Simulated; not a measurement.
All-electron atom: Cn in [Rn] 5f14 6d10 7s2 (a chosen configuration; the ground configuration is not known). All-electron calculation, Dirac Kohn-Sham, LDA (Slater exchange, Perdew-Wang correlation), spin-unpolarised, spherical densities, finite nucleus; Fermi nuclear charge, rms radius 6.07 fm (estimated from 0.836 A^(1/3) + 0.57 fm). Program: a radial shooting solver on a logarithmic mesh with Libxc functionals.

Normalised radial functions P(r) = r R(r) (large component), r in bohr:

```
   r/bohr * 5f5/2, o 6p3/2, + 7p3/2 (the largest magnitude, 1.26, reaches the edge; | marks zero, & curves that meet)
0.0004473                             &
0.0007405                             &
 0.001226                             &
 0.002029                             &
 0.003359                             &o
  0.00556                             &o
 0.009203                             & o
  0.01523                             *+  o
  0.02522                             *+   o
  0.04174                             +*o
   0.0691                        o   +|    *
   0.1153                         o  +|            *
   0.1909                             | +     o       *
   0.3159                          *o+|
    0.523  *                o       + |
   0.8657       *                     |  +              o
    1.433                       *     |+                 o
    2.372                      +     *|   o
    3.927                   +         &
      6.5                      +      &
    10.76                           + &
    17.81                             &
```

5f5/2: eigenvalue -75.267 eV, 1 radial node at r = 0.299 bohr, <r> = 0.703 bohr, 90 % of the charge inside 1.06 bohr. 6p3/2: eigenvalue -52.763 eV, 4 radial nodes at r = 0.0486, 0.135, 0.300, 0.642 bohr, <r> = 1.23 bohr, 90 % of the charge inside 1.76 bohr. 7p3/2 (empty): eigenvalue -0.670 eV, 5 radial nodes at r = 0.0486, 0.135, 0.298, 0.628, 1.50 bohr, <r> = 5.04 bohr, 90 % of the charge inside 8.06 bohr.

Time and hardware: the calculation behind this took 0.21 s on one thread (processor not recorded).
